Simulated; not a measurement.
Polarisabilities and homonuclear dispersion coefficients (atomic units). Level of theory: scalar-relativistic Kohn-Sham, LDA (Slater exchange, Perdew-Wang correlation), spin-polarised, spherical densities, finite nucleus; open shells are filled with parallel spins first (spin-orbit coupling, left out, can overturn this in heavy ions); Fermi nuclear charge, rms radius of each element as measured or else 0.836 A^(1/3) + 0.57 fm (a radial shooting solver on a logarithmic mesh with Libxc functionals). Response by self-consistent Sternheimer equations with the Hartree and adiabatic LDA kernel, the relativistic mass of each level held fixed and spin-orbit coupling left out. For heavy and open-shell atoms this level of theory can miss by tens of per cent. "Uncoupled" leaves out the induced potential. Quadrupole and octupole values are given only where no p, d or f shell is open.

species	configuration	alpha1 (bohr^3)	alpha1, uncoupled	alpha2 (bohr^5)	alpha3 (bohr^7)	C6	C8	recommended alpha1
Mo+	[Kr] 4d5	22.34	32.30	-	-	146.2	-	-
Pa	[Rn] 5f2 6d1 7s2	153.7	380.7	-	-	2625	-	154 +/- 20
Ag+	[Kr] 4d10	10.74	16.92	73.00	459.6	64.57	1476	-
Zr+	[Kr] 4d2 5s1	53.57	81.89	-	-	447.6	-	-
Xe3+	[Kr] 4d10 5s2 5p3	9.331	15.75	-	-	55.47	-	-
Ir	[Xe] 4f14 5d7 6s2	45.32	93.24	-	-	491.2	-	54 +/- 7
Br	[Ar] 3d10 4s2 4p5	22.23	33.67	-	-	179.8	-	21 +/- 1

Recommended values: Schwerdtfeger and Nagle, table of static dipole polarisabilities (2023 update), measured or computed.

Timing: 7 timed runs behind this took 1.3 to 3.6 s of wall time each (median 1.5 s), on one thread (processor not recorded).
